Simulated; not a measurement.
Starting geometry of a relaxation: [GeHF4]−, start shape: pentagonal planar.

```xyz
6

Ge     0.0135    -0.0414     0.0000
F      1.7933    -0.0414     0.0000
F      0.5635     1.6513     0.0000
F     -1.4265     1.0047     0.0000
F     -1.4265    -1.0876     0.0000
H      0.4827    -1.4855     0.0000
```
Charge -1, spin multiplicity 1.

Task: What does the optimisation end at, by B3LYP (VWN5)/def2-TZVPD, restricted?

Result: After 7 energy evaluations the energy has fallen by 1.05 eV and the intended bonds are there, in a shape that is still pentagonal planar, though distorted. The end point (C2v): saddle of order 3, 636i, 279i, 188i cm⁻¹. The lowest imaginary mode moves mainly H6. The symmetry of the start probably held the run here.
Displaced along the imaginary mode, the structure relaxes by a further 4.16 eV and now the bonds are those of the previous point, in a shape that is square pyramidal, H at the apex, trans F/F, F/F (now against before: F–Ge 1.80 against 1.79/2.09 Å; sorted bond angles differing by up to 41°). The end point (C4v): first-order saddle, 89i cm⁻¹. The lowest imaginary mode moves mainly F2, F5, F3, F4.
Pushed off the saddle, the structure relaxes by a further 0.138 eV and now the bonds are those of the previous point, in a shape that is trigonal bipyramidal, trans F/F (now against before: sorted bond angles differing by up to 36°). The end point (C2v): minimum.

Final geometry:
```xyz
6

Ge     0.0099    -0.0303    -0.0888
F      1.5911    -0.7064     0.5407
F      0.5832     1.6063     0.2550
F     -1.5763     0.6612    -0.6882
F     -0.8441    -0.8029     1.2525
H      0.2365    -0.7277    -1.4489
```

Bonds are judged by distance (1.2 times the sum of covalent radii, 1.32 for bridging hydrogen, 1.5 where pieces are held stiffly; atoms across a flat four-ring of two O, N, S or halogen bridges, and doubly bridged s-block atoms, are not joined).
